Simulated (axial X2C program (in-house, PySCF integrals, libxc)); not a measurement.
## Spin–orbit effects down a group: molecules with Mg (ions), MP2

All values come from calculations with an in-house relativistic program for diatomic molecules, spin-free (one-electron X2C) or two-component (2c: spin–orbit coupling with atomic mean-field Coulomb and Gaunt terms, which also bring small scalar terms), in Dyall basis sets with cores contracted in-house; open shells are unrestricted.

Basis sets: At dyall-cv3z, Br dyall-cv3z, Cl dyall-av3z, F dyall-av3z, I dyall-cv3z, Mg dyall-cv3z. Frozen shells (counts by l): MgF⁺ Mg 2s1p, F 1s, 8 electrons correlated; MgCl⁺ Cl 2s1p, Mg 2s1p, 8 electrons correlated; MgBr⁺ Br 3s2p1d, Mg 2s1p, 8 electrons correlated; MgI⁺ I 4s3p2d, Mg 2s1p, 8 electrons correlated; MgAt⁺ At 5s4p3d1f, Mg 2s1p, 8 electrons correlated. Where the outer core of a metal is frozen, bonds come out longer and ionisation energies lower.

```tsv
molecule	spin-free state	Re (Å)	ωe (cm⁻¹)	De (eV)	2c state	Re 2c (Å)	ωe 2c (cm⁻¹)	De 2c (eV)
MgF⁺	M_S = 0, Λ = 0	1.705	825.0	4.70	Ω = 0	1.705	824.9	4.69
MgCl⁺	?	?	?	?	?	?	?	?
MgBr⁺	M_S = 0, Λ = 0	2.257	456.1	2.80	Ω = 0	2.258	455.0	2.66
MgI⁺	M_S = 0, Λ = 0	2.467	389.9	2.34	Ω = 0	2.473	383.8	2.09
MgAt⁺	M_S = 0, Λ = 0	2.550	356.6	2.15	Ω = 0	2.599	316.9	1.57
```

**Question.** Estimate the 2c Re and ωe of MgCl⁺ as the mean of its neighbours in the table.

**Answer.** Re ≈ 1.982 Å, ωe ≈ 640.0 cm⁻¹. The MP2 runs give the row below, so the estimate misses by -0.135 Å and 79.7 cm⁻¹.

```tsv
molecule	spin-free state	Re (Å)	ωe (cm⁻¹)	De (eV)	2c state	Re 2c (Å)	ωe 2c (cm⁻¹)	De 2c (eV)
MgCl⁺	M_S = 0, Λ = 0	2.117	560.4	3.28	Ω = 0	2.117	560.3	3.24
```

Fragments in 2c: Mg+ + F, Cl + Mg+, Br + Mg+, I + Mg+, At + Mg+. Each entry is the lowest single determinant of a limited PBE0 search at one distance. De goes to single-determinant-based atoms at the same level (for ions the charge split of lowest energy) and is withheld (n/a) where an atom does not fit its ground term or J level. Main or longest-lived isotopes.

Run times: 10 timed runs behind this (inputs of 2 atoms) took 1.2 to 9.7 s of wall time each (median 3.3 s), on one thread of Arm Neoverse V1 or Arm Neoverse V2. The hosts were shared with other jobs, which can slow a run.
